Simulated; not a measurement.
Saddle height: PBE against PBE0 for 6 3d-metal species (kcal/mol; each level at its own relaxed geometries; where no basis is named, def2-TZVP; DFT functionals carry a dispersion term only where D3 is named).

```
species                                                                                           quantity   PBE
--------------------  ------------------------------------------------------------------------------------  ----
[TiF(OH)2]+, singlet                     Cs saddle (trigonal planar; mode on H atoms) above the Cs minimum   1.5
TiCl2(OH)2, singlet                          Cs saddle (tetrahedral; mode on H atoms) above the Cs minimum   0.9
TiF4, singlet                             D4h saddle (square planar; mode on F atoms) above the Td minimum  54.5
TiFCl3, singlet       C2v saddle (square planar, trans Cl/Cl, Cl/F; mode on F atoms) above the C3v minimum  53.0
TiH2(CH3)2, singlet                         Cs saddle (tetrahedral; mode on H atoms) above the C2v minimum   0.5
TiCl4, singlet                           D4h saddle (square planar; mode on Cl atoms) above the Td minimum  52.9
```

**Question.** Predict the sign and size of the difference between PBE and PBE0 for these rows.

**Answer.** Over these rows PBE lies above PBE0 in 3 and below it in 3. Mean signed difference -1.01 kcal/mol (median -0.96), mean absolute 1.23 kcal/mol. Range: -2.4 (TiFCl3, singlet) to +0.4 ([TiF(OH)2]+, singlet); nearest: TiCl2(OH)2, singlet; TiH2(CH3)2, singlet.

```csv
species,quantity,PBE,PBE0,PBE − PBE0
"[TiF(OH)2]+, singlet",Cs saddle (trigonal planar; mode on H atoms) above the Cs minimum,1.5,1.1,+0.4
"TiCl2(OH)2, singlet",Cs saddle (tetrahedral; mode on H atoms) above the Cs minimum,0.9,0.8,+0.1
"TiF4, singlet",D4h saddle (square planar; mode on F atoms) above the Td minimum,54.5,56.5,-2.0
"TiFCl3, singlet","C2v saddle (square planar, trans Cl/Cl, Cl/F; mode on F atoms) above the C3v minimum",53.0,55.3,-2.4
"TiH2(CH3)2, singlet",Cs saddle (tetrahedral; mode on H atoms) above the C2v minimum,0.5,0.3,+0.1
"TiCl4, singlet",D4h saddle (square planar; mode on Cl atoms) above the Td minimum,52.9,55.3,-2.3
```

Energies are electronic, between relaxed structures, without zero-point terms. PBE0 is itself an approximate functional, so these are differences between two approximations. How the rows were picked: each rests on the lowest structure that PBE0 found for a species, and only if it has the bonds drawn (isomer and cluster sets apart). 7 such values of this class stand on points that pass the checks (modes over 15 cm⁻¹, clear bonding, no singlet with degenerate open orbitals and, where defined, T1 under 0.022 for singlets or 0.03 for open shells and <S²> within 0.1 of the pure value); species with a large T1 in CCSD(T) are not taken. For 7 of them PBE reaches like points (same bonds, angles within 12°, torsions within 30°, angle sums at three-coordinate atoms within 8°; open shells and d metals also within 0.045 Å and 12 % in the top mode, and no diatomic both longer by over 0.015 Å and stiffer by over 3 % at one level) that pass too. These 6, one a species, are a random draw from those not tabulated elsewhere. Differences are taken before rounding.
